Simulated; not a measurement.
Results of a calculation; reference values are marked as such.
Species: N. Configuration: [He] 2s2 2p2.75 3p0.25 (fractional occupations, a model configuration). Level of theory: non-relativistic Kohn-Sham, exchange-only PBE, spin-polarised, spherical densities, point nucleus; open shells are filled with parallel spins first (a radial shooting solver on a logarithmic mesh with Libxc functionals).

Normalised radial functions P(r) = r R(r), r in bohr:

| r | 2s up | 2p up | 2p down |
|---|---|---|---|
| 0.02145 | 0.1537 | 0.0046 | 0.0042 |
| 0.02457 | 0.1722 | 0.0059 | 0.0054 |
| 0.02815 | 0.1922 | 0.0077 | 0.0070 |
| 0.03226 | 0.2137 | 0.0099 | 0.0091 |
| 0.03696 | 0.2366 | 0.0128 | 0.0117 |
| 0.04234 | 0.2605 | 0.0165 | 0.0151 |
| 0.04851 | 0.2850 | 0.0213 | 0.0194 |
| 0.05557 | 0.3097 | 0.0273 | 0.0248 |
| 0.06367 | 0.3336 | 0.0348 | 0.0317 |
| 0.07295 | 0.3559 | 0.0443 | 0.0404 |
| 0.08357 | 0.3751 | 0.0562 | 0.0512 |
| 0.09652 | 0.3905 | 0.0719 | 0.0655 |
| 0.1106 | 0.3984 | 0.0902 | 0.0821 |
| 0.1267 | 0.3976 | 0.1125 | 0.1024 |
| 0.1451 | 0.3859 | 0.1394 | 0.1269 |
| 0.1663 | 0.3609 | 0.1715 | 0.1561 |
| 0.1905 | 0.3204 | 0.2092 | 0.1904 |
| 0.2183 | 0.2623 | 0.2530 | 0.2301 |
| 0.2501 | 0.1855 | 0.3029 | 0.2754 |
| 0.2865 | 0.0895 | 0.3587 | 0.3259 |
| 0.3282 | -0.0245 | 0.4197 | 0.3810 |
| 0.376 | -0.1538 | 0.4846 | 0.4396 |
| 0.4308 | -0.2939 | 0.5514 | 0.4997 |
| 0.4936 | -0.4382 | 0.6178 | 0.5590 |
| 0.57 | -0.5865 | 0.6839 | 0.6175 |
| 0.6531 | -0.7122 | 0.7383 | 0.6663 |
| 0.7482 | -0.8134 | 0.7800 | 0.7060 |
| 0.8572 | -0.8809 | 0.8046 | 0.7328 |
| 0.9821 | -0.9082 | 0.8088 | 0.7433 |
| 1.125 | -0.8927 | 0.7909 | 0.7360 |
| 1.289 | -0.8368 | 0.7510 | 0.7110 |
| 1.477 | -0.7474 | 0.6912 | 0.6699 |
| 1.692 | -0.6347 | 0.6155 | 0.6157 |
| 1.939 | -0.5112 | 0.5291 | 0.5519 |
| 2.221 | -0.3890 | 0.4381 | 0.4821 |
| 2.545 | -0.2786 | 0.3485 | 0.4097 |
| 2.915 | -0.1867 | 0.2656 | 0.3371 |
| 3.367 | -0.1129 | 0.1891 | 0.2629 |
| 3.857 | -0.0645 | 0.1297 | 0.1983 |
| 4.419 | -0.0336 | 0.0837 | 0.1418 |
| 5.063 | -0.0157 | 0.0503 | 0.0956 |
| 5.801 | -0.0065 | 0.0277 | 0.0603 |
| 6.646 | -0.0023 | 0.0138 | 0.0354 |
| 7.614 | -0.0007 | 0.0063 | 0.0192 |
| 8.723 | -0.0002 | 0.0025 | 0.0095 |
| 9.994 | 0.0000 | 0.0009 | 0.0042 |
| 11.45 | 0.0000 | 0.0003 | 0.0017 |
| 13.12 | 0.0000 | 0.0001 | 0.0006 |
| 15.03 | 0.0000 | 0.0000 | 0.0002 |
| 17.36 | 0.0000 | 0.0000 | 0.0000 |
| 19.88 | 0.0000 | 0.0000 | 0.0000 |
| 22.78 | 0.0000 | 0.0000 | 0.0000 |
| 26.1 | 0.0000 | 0.0000 | 0.0000 |
| 29.9 | 0.0000 | 0.0000 | 0.0000 |
| 34.26 | 0.0000 | 0.0000 | 0.0000 |
| 39.25 | 0.0000 | 0.0000 | 0.0000 |

2s up: eigenvalue -21.639 eV, 1 radial node at r = 0.319 bohr, <r> = 1.29 bohr, 90 % of the charge inside 2.06 bohr. 2p up: eigenvalue -10.106 eV, 0 radial nodes, <r> = 1.39 bohr, 90 % of the charge inside 2.40 bohr. 2p down (empty): eigenvalue -5.314 eV, 0 radial nodes, <r> = 1.62 bohr, 90 % of the charge inside 2.91 bohr.

Cost: the calculation behind this needed 0.07 s of wall time on one thread (processor not recorded).
